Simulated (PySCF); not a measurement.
CH₂FNOSi, SMILES N#CO[SiH2]F. Heavy atoms are numbered as in [N:1]#[C:2][O:3][SiH2:4][F:5]. Hydrogens are named by the atom that carries them.

The structure is a stationary point at ωB97X-D3(BJ)/def2-SVP. The structure was generated by enumeration, and PubChem lists no compound with its InChIKey, so it may never have been made. One conformer was computed; it need not be the lowest.

All values below come from r2SCAN/def2-TZVP (PySCF).

ESP charges are fitted to the potential on shells at 1.4 to 2.0 van der Waals radii. Atomic charges (e), one atom of each kind:

```json
[
 {"atom": "N1", "Mulliken": "-0.16", "ESP fit": "-0.51", "meta-Löwdin": "-0.29", "IAO": "-0.33", "Löwdin": "0.01"},
 {"atom": "C2", "Mulliken": "0.15", "ESP fit": "0.49", "meta-Löwdin": "0.28", "IAO": "0.31", "Löwdin": "-0.39"},
 {"atom": "O3", "Mulliken": "-0.31", "ESP fit": "-0.27", "meta-Löwdin": "-0.49", "IAO": "-0.52", "Löwdin": "0.21"},
 {"atom": "Si4 (SiH2)", "Mulliken": "0.63", "ESP fit": "0.60", "meta-Löwdin": "1.18", "IAO": "1.33", "Löwdin": "0.22"},
 {"atom": "F5", "Mulliken": "-0.30", "ESP fit": "-0.22", "meta-Löwdin": "-0.48", "IAO": "-0.52", "Löwdin": "0.01"},
 {"atom": "H on Si4", "Mulliken": "-0.01", "ESP fit": "-0.04", "meta-Löwdin": "-0.10", "IAO": "-0.14", "Löwdin": "-0.04"}
]
```

Computed Mayer and Wiberg (Löwdin basis) orders of the bonds:
```
bond    Mayer  Wiberg
------  -----  ------
N1–C2    2.92    3.35
C2–O3    1.16    1.85
O3–Si4   0.99    1.33
Si4–F5   1.14    1.76
```
